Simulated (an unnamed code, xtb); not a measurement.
One start, two levels: GaO4, start arrangement: trapezoid, atoms in the order O-O-Ga-O-O.

```xyz
5

O      0.6439    -1.3369     0.9815
O     -0.7885    -0.4669     0.7970
Ga     0.5552    -0.1007    -0.1531
O     -0.8772     0.7692    -0.3376
O      0.4665     1.1354    -1.2878
```
Charge 0, spin multiplicity 2.

With GFN2-xTB in xtb 6.7.1 the first stationary point (minimum) lies 2.71 eV below the start; the atoms rearrange to a network that is planar, 6 bonds (1 Ga with 4 neighbours, 4 O with 2 neighbours); point group D2h.

Question: What does PBE-D3(BJ)/def2-TZVP, unrestricted (unnamed code) give from the same start?

Answer: The same connectivity: the first stationary point (first-order saddle, 122i cm⁻¹; D2h) lies 4.36 eV below the start; after following the imaginary mode down by a further 0.290 eV, the atoms rearrange to a network that is three-dimensional, 6 bonds (1 Ga with 4 neighbours, 4 O with 2 neighbours); point group D2d.
Bonds (Å): O1–O2 1.503, O1–Ga3 1.853, O2–Ga3 1.853, Ga3–O4 1.853, Ga3–O5 1.853, O4–O5 1.503; angles (°): O2–O1–Ga3 66.1, O1–O2–Ga3 66.1, O1–Ga3–O2 47.9, O1–Ga3–O4 146.7, O1–Ga3–O5 146.6, O2–Ga3–O4 146.6, O2–Ga3–O5 146.7, O4–Ga3–O5 47.9, Ga3–O4–O5 66.1, Ga3–O5–O4 66.1. The multiplicity was held at 2; other spin states were not compared, and one may lie lower.
GFN2-xTB: This xTB method has no spin polarisation; the multiplicity only sets the occupations.
PBE-D3(BJ): Another start of this set ends 0.85 eV lower at this level ([O][Ga]1[O]O[O]1; C2v).
PBE-D3(BJ): <S²> = 0.75. Bonds are judged by distance (1.2 times the sum of covalent radii, 1.32 for bridging hydrogen, 1.5 where pieces are held stiffly; atoms across a flat four-ring of two O, N, S or halogen bridges, and doubly bridged s-block atoms, are not joined).
